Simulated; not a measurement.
Computed with an electronic-structure code on PBE0-D4/def2-TZVP structures; ΔE is electronic, products minus reactants. CCSD(T)/CBS is the MP2 limit (def2-TZVPP, def2-QZVPP) plus CCSD(T) − MP2 in def2-TZVPP, frozen cores. This one scheme is used for every species. Functionals use def2-TZVPP. HSE06 is defined as in plane-wave codes. Scalar relativity is left out up to krypton. Each species was taken in one conformer, which may not be the lowest.

Consider the redistribution: `C[N](C)[Zn][O][SiH3]` + `NBO` → `[OH][Zn][O][SiH3]` + `CN(C)BN`.

```json
{"level": "BLYP-D4", "ΔE (kJ/mol)": "-11.6", "difference from CCSD(T)/CBS": "4.8"}
{"level": "PBE0-D4", "ΔE (kJ/mol)": "-11.7", "difference from CCSD(T)/CBS": "4.7"}
{"level": "r2SCAN", "ΔE (kJ/mol)": "-10.7", "difference from CCSD(T)/CBS": "5.7"}
{"level": "r2SCAN0", "ΔE (kJ/mol)": "-10.8", "difference from CCSD(T)/CBS": "5.6"}
{"level": "HSE06", "ΔE (kJ/mol)": "-11.1", "difference from CCSD(T)/CBS": "5.3"}
{"level": "BHLYP", "ΔE (kJ/mol)": "-11.0", "difference from CCSD(T)/CBS": "5.4"}
{"level": "LC-ωPBE", "ΔE (kJ/mol)": "-11.5", "difference from CCSD(T)/CBS": "4.9"}
{"level": "CCSD/def2-SVP", "ΔE (kJ/mol)": "3.2", "difference from CCSD(T)/CBS": "19.6"}
{"level": "MP2/def2-TZVPP", "ΔE (kJ/mol)": "-12.7", "difference from CCSD(T)/CBS": "3.7"}
{"level": "HF/CBS(def2)", "ΔE (kJ/mol)": "-12.0", "difference from CCSD(T)/CBS": "4.4"}
{"level": "CCSD(T)/CBS", "ΔE (kJ/mol)": "-16.4", "difference from CCSD(T)/CBS": "0"}
```

Largest T1 diagnostic among the species: 0.016.

At CCSD(T), def2-SVP lies +20.1 kJ/mol from the extrapolated value and def2-TZVPP +4.3 kJ/mol. Leaving LDA and LC-ωPBE aside and taking each functional with its dispersion term where it has one, the values, not all of them listed here, spread over 1.9 kJ/mol, from revPBE-D4 to r2SCANh-D4.

CCSD(T)/CBS has its own doubt, a few kJ/mol, so smaller differences from it don't rank the levels.

Wall-clock times of runs on species here (7 to 15 atoms): LC-wPBE/def2-TZVPP single point (3 runs), 1.6 to 4 s each on 2 to 4 threads, plus one NVIDIA H100 GPU for one of the runs; PBE0-D4/def2-TZVP vibrational analysis (4 runs), 62 s to 3 min each on 2 to 4 threads, plus one NVIDIA H100 GPU for one of the runs. They ran on AMD EPYC 7R13 or Arm Neoverse V2 (where recorded). Some hosts and some GPUs were shared, and the program was a development build.
